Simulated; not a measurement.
Input (wB97X-V/def2-TZVP):

Input:
```yaml
crystal:
  periodic: [false, false, false]
  atoms:
    - {symbol: Ge, position_ang: [-0.00295088, -0.00102521, 0.06606827]}
    - {symbol: H, position_ang: [0.03968345, -1.12074649, -1.07507425]}
    - {symbol: H, position_ang: [0.05474478, 1.15355319, -1.03911028]}
basis:
  gaussian:
    orbitals: def2-TZVP
hamiltonian:
  xc: {name: wB97X-V}
relax: {f_tol: 0.003, max_steps: 100}
```

Output:

```
WARN dft: RAYON_NUM_THREADS=1 ignored (pool sized by the plan → 1); use --threads N
Functional definition: wB97X-V
integrals: 0.02 GiB planned
477 factors; their error is unknown
integrals: 0.05 GiB planned
130 factors; integrals over basis functions are off by at most 3.6e-6 eV
mean field: 0.18 GiB planned
mean field evaluation 1: about -56543.3817 eV, gradient 1.4e1 eV
mean field evaluation 2: about -56543.5838 eV, gradient 1.2e1 eV
mean field evaluation 4: about -56543.6854 eV, gradient 3.1e-1 eV
mean field evaluation 8: about -56543.8676 eV, gradient 2.6e-3 eV
mean field -56543.86760508 eV, -2077.9488076768 hartree, gradient 1.3e-5 eV, S^2 0.000000; 0 other end points of the search recorded, 0 dependent functions left out
the calculation of the forces begins
reference -56543.86760380 eV, -2077.9488076297 hartree; 17, 17 occupied and 43, 43 virtual orbitals, 477 factors
relax step   1: F+E_penalty+E_count = -56543.86760508 eV  Δ(F+E_penalty+E_count) = +0.000e0 eV  max|allowed force component| = 2.808e-1 eV/Å  Δτ_max = 0.0000 Å  (26 SCF iters, accepted)
these checks for a lower state are left out or cut short: starts, cluster_reference, orbital_swaps, neighbouring_geometries, increment
integrals: 0.02 GiB planned
477 factors; their error is unknown
integrals: 0.05 GiB planned
130 factors; integrals over basis functions are off by at most 3.5e-6 eV
mean field: 0.18 GiB planned
mean field evaluation 16: about -56543.6881 eV, gradient 9.9e-4 eV
mean field -56543.86983957 eV, -2077.9488897926 hartree, gradient 3.6e-5 eV, S^2 0.000000; 0 other end points of the search recorded, 0 dependent functions left out
the calculation of the forces begins
reference -56543.86983829 eV, -2077.9488897455 hartree; 17, 17 occupied and 43, 43 virtual orbitals, 477 factors
relax step   2: F+E_penalty+E_count = -56543.86983957 eV  Δ(F+E_penalty+E_count) = -2.234e-3 eV  max|allowed force component| = 3.456e-2 eV/Å  Δτ_max = 0.0137 Å  (28 SCF iters, accepted)
these checks for a lower state are left out or cut short: starts, cluster_reference, orbital_swaps, neighbouring_geometries, increment
integrals: 0.02 GiB planned
477 factors; their error is unknown
integrals: 0.05 GiB planned
130 factors; integrals over basis functions are off by at most 3.5e-6 eV
mean field: 0.18 GiB planned
mean field -56543.87009601 eV, -2077.9488992165 hartree, gradient 3.3e-5 eV, S^2 0.000000; 0 other end points of the search recorded, 0 dependent functions left out
the calculation of the forces begins
reference -56543.87009473 eV, -2077.9488991694 hartree; 17, 17 occupied and 43, 43 virtual orbitals, 477 factors
relax step   3: F+E_penalty+E_count = -56543.87009601 eV  Δ(F+E_penalty+E_count) = -2.564e-4 eV  max|allowed force component| = 8.065e-3 eV/Å  Δτ_max = 0.0081 Å  (28 SCF iters, accepted)
these checks for a lower state are left out or cut short: starts, cluster_reference, orbital_swaps, neighbouring_geometries, increment
integrals: 0.02 GiB planned
477 factors; their error is unknown
integrals: 0.05 GiB planned
130 factors; integrals over basis functions are off by at most 3.5e-6 eV
mean field: 0.18 GiB planned
mean field -56543.87010439 eV, -2077.9488995245 hartree, gradient 1.8e-5 eV, S^2 0.000000; 0 other end points of the search recorded, 0 dependent functions left out
the calculation of the forces begins
reference -56543.87010310 eV, -2077.9488994774 hartree; 17, 17 occupied and 43, 43 virtual orbitals, 477 factors
relax step   4: F+E_penalty+E_count = -56543.87010439 eV  Δ(F+E_penalty+E_count) = -8.379e-6 eV  max|allowed force component| = 2.433e-5 eV/Å  Δτ_max = 0.0012 Å  (22 SCF iters, accepted)
integrals: 0.02 GiB planned
477 factors; their error is unknown
integrals: 0.05 GiB planned
130 factors; integrals over basis functions are off by at most 3.5e-6 eV
mean field: 0.18 GiB planned
mean field evaluation 32: about -56543.6883 eV, gradient 6.7e-2 eV
mean field -56543.87010439 eV, -2077.9488995245 hartree, gradient 1.8e-5 eV, S^2 0.000000; 1 other end points of the search recorded, 0 dependent functions left out
the calculation of the forces begins
reference -56543.87010310 eV, -2077.9488994774 hartree; 17, 17 occupied and 43, 43 virtual orbitals, 477 factors
Total energy: -56543.87010310 eV, -2077.9488994774 hartree
Atom 0 at    -0.002496    -0.000867     0.055883 Å, force     0.000001     0.000000    -0.000024 eV/Å
Atom 1 at     0.039476    -1.117767    -1.069933 Å, force    -0.000000     0.000021     0.000012 eV/Å
Atom 2 at     0.054497     1.150416    -1.034066 Å, force    -0.000001    -0.000021     0.000012 eV/Å
Dipole moment:    -0.000761    -0.000265     0.017047 e Å
```
